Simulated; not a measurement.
Results of a calculation; reference values are marked as such.
Ionisation ladder of astatine, from At XLV to At LXVI. Each ion is in the ground configuration listed by NIST, and IE = E(next ion) - E(this ion). Code: a radial shooting solver on a logarithmic mesh with Libxc functionals. Model: Dirac Kohn-Sham, relativistic LDA (MacDonald-Vosko exchange, VWN5 correlation), spin-unpolarised, spherical densities, finite nucleus; open shells fill j = l - 1/2 first; Fermi nuclear charge, rms radius 5.5391 fm.

species,configuration,E (hartree),"IE, Delta-SCF (eV)",-e(HOMO) (eV),HOMO,<r> HOMO (bohr),"IE, NIST (eV)",kind,error (eV)
At XLV,[Kr] 4d5,-21584.0951,2268.3,2235.5,4d5/2,0.350,2266,theory,+2.3
At XLVI,[Kr] 4d4,-21500.7357,2374.6,2340.9,4d3/2,0.341,2373,theory,+1.6
At XLVII,[Kr] 4d3,-21413.4704,2442.4,2408.4,4d3/2,0.339,2439,theory,+3.4
At XLVIII,[Kr] 4d2,-21323.7156,2510.7,2476.4,4d3/2,0.337,2510,theory,+0.7
At XLIX,[Kr] 4d1,-21231.4509,2579.5,2545.0,4d3/2,0.335,2576,theory,+3.5
At L,[Kr],-21136.6563,2841.8,2808.5,4p3/2,0.347,2841,theory,+0.8
At LI,[Ar] 3d10 4s2 4p5,-21032.2211,2908.7,2875.2,4p3/2,0.345,2905,theory,+3.7
At LII,[Ar] 3d10 4s2 4p4,-20925.3299,2975.7,2942.2,4p3/2,0.344,2977,theory,-1.3
At LIII,[Ar] 3d10 4s2 4p3,-20815.9737,3043.0,3009.3,4p3/2,0.342,3042,theory,+1.0
At LIV,[Ar] 3d10 4s2 4p2,-20704.1462,3320.0,3283.9,4p1/2,0.318,3312,theory,+8.0
At LV,[Ar] 3d10 4s2 4p1,-20582.1377,3392.3,3356.2,4p1/2,0.317,3388,theory,+4.3
At LVI,[Ar] 3d10 4s2,-20457.4716,3584.6,3549.4,4s1/2,0.321,3573,theory,+11.6
At LVII,[Ar] 3d10 4s1,-20325.7402,3653.7,3619.6,4s1/2,0.319,3649,semi-emp.,+4.7
At LVIII,[Ar] 3d10,-20191.4696,5970.4,5893.6,3d5/2,0.150,5976,theory,-5.6
At LIX,[Ar] 3d9,-19972.0620,6124.9,6047.4,3d5/2,0.149,6122,theory,+2.9
At LX,[Ar] 3d8,-19746.9747,6280.9,6202.7,3d5/2,0.148,6279,theory,+1.9
At LXI,[Ar] 3d7,-19516.1541,6438.4,6359.4,3d5/2,0.147,6445,theory,-6.6
At LXII,[Ar] 3d6,-19279.5472,6597.3,6517.6,3d5/2,0.146,6604,theory,-6.7
At LXIII,[Ar] 3d5,-19037.1014,6757.6,6677.2,3d5/2,0.145,6759,theory,-1.4
At LXIV,[Ar] 3d4,-18788.7655,7066.9,6983.5,3d3/2,0.140,7068,theory,-1.1
At LXV,[Ar] 3d3,-18529.0608,7234.8,7150.6,3d3/2,0.139,7230,theory,+4.8
At LXVI,[Ar] 3d2,-18263.1885,7404.0,7319.1,3d3/2,0.138,7410,theory,-6.0

Reference values: NIST Atomic Spectra Database (exp. = measured, semi-emp. = semi-empirical, theory = theoretical value adopted there). The ionisation energy per charge of the ion left behind rises most, in proportion, at At LVIII ([Ar] 3d10), from 64.100 to 102.94 eV. Spin polarisation and multiplet splitting are left out, so open shells lie too high by an amount that depends on their filling.

Beside tabulated values, note that spin-unpolarised runs miss the spin-polarisation part of the exchange energy of open shells.

Cost: 23 timed runs behind this needed 0.04 to 0.07 s of wall time each (median 0.06 s), on one thread (processor not recorded).
